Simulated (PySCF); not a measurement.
Compound: CH4BrNSi.
SMILES: `[SiH2](Br)N=C`

Computed, not measured: MP2 and CCSD/aug-cc-pVDZ in PySCF, restricted Hartree–Fock reference, 16 core orbitals frozen, non-relativistic, gas phase, PBE0-D3(BJ)/def2-SVP geometry.

E(HF) = -2956.01735 Eh.

(1) How large is the problem?

(2) What are the MP2 and CCSD correlation energies?

(3) What is the T1 diagnostic?

(4) How does correlation change the dipole moment?

Answers

(1) 145 basis functions and 66 electrons; 16 orbitals frozen, which leaves o = 17 correlated occupied and v = 112 virtual orbitals. That is o·v = 1904 singles and o·v(o·v + 1)/2 = 1813560 distinct closed-shell doubles amplitudes before symmetry; the costliest CCSD step grows as o²v⁴ = 4.5 × 10^10.

(2) MP2 -0.5466 Eh and CCSD -0.5873 Eh, which gives totals of -2956.56393 and -2956.60461 Eh. That is 0.470 eV for each correlated electron at CCSD (1542 kJ/mol in all, 0.020 % of the total energy); MP2 gives 93.1 % of the CCSD value.

(3) 0.0108, below the customary warning level of 0.02. It is the norm of the spatial-orbital singles amplitudes over the root of the number of correlated electrons, so the norm is 0.063.

(4) HF gives 3.01 D and CCSD (unrelaxed density) 2.48 D, a change of -0.53 D.

No triples correction and no basis-set extrapolation were made.

The job also held the EOM ionisation roots. The run took 3.1 min on Intel Xeon 6975P-C, one thread, shared host with 192 logical CPUs at a one-minute load of 109, and the process peaked at 2.5 GiB of memory.

The values belong to the conformer `[CH2:1]=[N:2][SiH2:3][Br:4]`: C1–N2–Si3–Br4 118°.
